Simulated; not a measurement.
The numbers below are computed, except where a source is named.
Cm31+, configuration [Kr] 4d10 4f14 5s2 5p3. Code: a radial shooting solver on a logarithmic mesh with Libxc functionals. Model: scalar-relativistic Kohn-Sham, PBE, spin-unpolarised, spherical densities, point nucleus. Some entries of the table are withheld. Estimate them.

| orbital | occ. | eigenvalue (Ry) | r(max) (bohr) |
|---|---|---|---|
| 1s | 2 | -9547.967 | 0.007486 |
| 2s | 2 | -1869.288 | 0.04510 |
| 2p | 6 | -1538.915 | 0.03908 |
| 3s | 2 | -527.0203 | 0.1280 |
| 3p | 6 | -436.2402 | 0.1319 |
| 3d | 10 | -363.3660 | 0.1080 |
| 4s | 2 | -184.1796 | 0.2835 |
| 4p | 6 | (1) | 0.3048 |
| 4d | 10 | -126.3674 | 0.3065 |
| 4f | 14 | -97.62662 | 0.2620 |
| 5s | 2 | -85.80196 | (2) |
| 5p | 3 | -74.95495 | 0.6152 |
| 5d | 0 | -63.91380 | 0.6597 |
| 6s | 0 | -50.20548 | 0.9814 |

Answer. 
(1) 4p eigenvalue (Ry): -154.3106
(2) 5s r(max) (bohr): 0.5631

Cost: the run behind this took 0.2 s of wall time on one thread (processor not recorded).
